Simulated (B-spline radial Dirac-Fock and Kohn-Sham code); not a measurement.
# Elastic scattering of 2.29 keV positrons by the free radium atom

Calculated with a radial finite-basis atomic code, using relativistic (Dirac) partial waves in the static field of the Dirac-Fock atom, without polarisation or absorption potentials.

Input of the calculation (task.json; shells as n, l, electrons):

```json
{"items": [{
  "Z": 88,
  "q": 0,
  "cfg": [[1, 0, 2], [2, 0, 2], [2, 1, 6], [3, 0, 2], [3, 1, 6], [3, 2, 10], [4, 0, 2], [4, 1, 6], [4, 2, 10], [4, 3, 14], [5, 0, 2], [5, 1, 6], [5, 2, 10], [6, 0, 2], [6, 1, 6], [7, 0, 2]],
  "A": 226,
  "rrms": 5.7211,
  "do": "elastic",
  "energies": [[2290.0, 1]],
  "theta": [0, 1, 2, 3, 5, 7, 10, 15, 20, 25, 30, 40, 50, 60, 70, 80, 90, 100, 110, 120, 130, 140, 150, 160, 170, 180]
}]}
```

Run with: `python xray2_run.py task.json out`

```tsv
θ (°)	dσ/dΩ (Å²/sr)
0	196
1	166
2	108
3	61.9
5	22.1
7	9.64
10	3.52
15	1.09
20	0.478
25	0.254
30	0.154
40	0.0685
50	0.0364
60	0.0218
70	0.0143
80	0.0101
90	0.00749
100	0.00585
110	0.00476
120	0.00401
130	0.00348
140	0.00311
150	0.00286
160	0.00269
170	0.00260
180	0.00257
```

The total elastic cross section is 2.78 Å², the first transport cross section 0.128 Å² and the second, weighted with (3/2) sin²θ, 0.251 Å². The mean deflection is ⟨1 − cos θ⟩ = 0.0460, and 0.98 % of the collisions scatter beyond 90°.
